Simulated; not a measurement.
Reaction (formal exchange of groups at the Si–Al bond): `[CH3][AlH][SiH](C)S` + `OCS` → `C[SiH](O)S` + `[CH3][AlH][CH2]S`

Program: an electronic-structure code. Geometries: PBE0-D4/def2-TZVP. ΔE: electronic, gas phase. CBS: MP2 limit from def2 TZ/QZ plus the TZ coupled-cluster correction, frozen cores. Functionals use def2-TZVPP. B3LYP here is the variant with VWN-RPA as its local correlation; programs differ in this. One conformer a species, not always the lowest. Close contacts that the SMILES don't draw, and that count in the energies: S···Al 2.50 Å in `[CH3][AlH][CH2]S`.

```csv
level,ΔE (kJ/mol),difference from CCSD(T)/CBS
PBE-D4,-200.3,19.3
r2SCAN-D4,-224.4,-4.8
PBE0-D4,-205.6,14.0
B3LYP-D4,-212.0,7.6
ωB97X-V,-211.5,8.1
ωB97M-V,-225.6,-6.0
B2PLYP,-219.1,0.5
PBE,-198.6,21.0
r2SCAN,-224.2,-4.6
PBE0,-204.4,15.2
B3LYP,-209.0,10.6
HF/def2-TZVPP,-209.9,9.7
MP2/def2-TZVPP,-233.2,-13.6
SCS-MP2/def2-TZVPP,-224.7,-5.1
CCSD/def2-TZVPP,-215.9,3.7
CCSD(T)/def2-TZVPP,-217.5,2.1
HF/def2-QZVPP,-210.6,9.0
MP2/def2-QZVPP,-234.7,-15.1
SCS-MP2/def2-QZVPP,-226.2,-6.6
HF/CBS(def2),-210.7,8.9
MP2/CBS(def2),-235.4,-15.8
CCSD/CBS(def2),-218.1,1.5
CCSD(T)/CBS,-219.6,0
```

Largest T1 diagnostic among the species: 0.011.

From PBE to PBE0 (25 % exact exchange), in def2-TZVPP and without D4, ΔE moves by −5.8 kJ/mol. In def2-TZVPP, CCSD(T) changes the Hartree–Fock value by −7.5 kJ/mol (the triples alone add −1.5 kJ/mol) and MP2 changes it by −23.3 kJ/mol.

CCSD(T)/CBS has its own doubt, a few kJ/mol and more with outer-core shells, so smaller differences from it don't rank the levels.

Wall-clock times of runs on species here (7 to 14 atoms): PBE-D4/def2-TZVPP single point (4 runs), 1.1 to 4.3 s each; B3LYP-D4/def2-TZVPP single point (4 runs), 1.6 to 8 s each; MP2/def2-QZVPP single point (4 runs), 7.5 to 34 s each; CCSD(T)/def2-TZVPP single point (4 runs), 12 s to 13 min each. They ran on 2 to 4 threads of various Arm Neoverse and Intel Xeon processors. The hosts were shared with other jobs. The program was a development build.
